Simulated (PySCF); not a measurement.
In(H)2(Cl)(SH2) (ClH₄InS), SMILES S.[Cl][InH2] (of its parts, which are bonded in the computed structure), neutral, multiplicity 1. Atoms are numbered in the order given.

```xyz
7

In     0.7864     0.0454    -0.1719
H      1.6675    -1.2027     0.6204
H      1.1432     1.6649    -0.6415
Cl    -1.1094    -0.8426    -1.4094
S     -1.1884     0.6182     1.8803
H     -1.5226     1.8129     1.3388
H     -1.9456    -0.0676     0.9831
```

Geometry optimised at B3LYP-D3(BJ)/def2-SVP. The def2 effective core potentials stand for the cores of In; spin–orbit coupling is left out.

The numbers are results of PySCF with PBE0/def2-TZVPD, not measurements.

Mulliken values depend strongly on the basis, most of all with diffuse functions as here. ESP charges are fitted to the potential on shells at 1.4 to 2.0 van der Waals radii. Atomic charges (e):

```tsv
atom	Mulliken	ESP fit
In1	0.65	0.60
H2	-0.08	-0.17
H3	-0.08	-0.18
Cl4	-0.56	-0.41
S5	-0.55	-0.16
H6	0.29	0.16
H7	0.33	0.16
```
